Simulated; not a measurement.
Coulomb parameter of the 5f shell of the einsteinium ion Es+ in the model configuration [Rn] 5f10 7s1 7p1, as a second difference U = [E(n + 0.25) + E(n - 0.25) - 2 E(n)] / (0.25)^2 with all orbitals relaxed. "Bare": the charge of the atom changes with n. "Screened": the 7p shell takes up the change at fixed total charge, which measures U(5f,5f) + U(7p,7p) - 2 U(5f,7p). All-electron calculation, scalar-relativistic Kohn-Sham, r2SCAN, spin-unpolarised, spherical densities, finite nucleus; meta-GGA in the generalised Kohn-Sham scheme; Fermi nuclear charge, rms radius 5.85 fm (estimated from 0.836 A^(1/3) + 0.57 fm). Program: a radial shooting solver on a logarithmic mesh with Libxc functionals.

case,configuration,E - E(n) (eV)
start,[Rn] 5f10 7s1 7p1,0.000
bare +0.25,[Rn] 5f10.25 7s1 7p1,-4.319
bare -0.25,[Rn] 5f9.75 7s1 7p1,5.168
screened +0.25,[Rn] 5f10.25 7s1 7p0.75,-2.871
screened -0.25,[Rn] 5f9.75 7s1 7p1.25,3.261

U(bare) = 13.584 eV, U(screened by 7p) = 6.243 eV, against the Slater integral F0(5f,5f) = 22.643 eV with frozen orbitals.

Time and hardware: 5 timed runs behind this needed 0.27 to 0.36 s of wall time each (median 0.31 s), on one thread (processor not recorded).
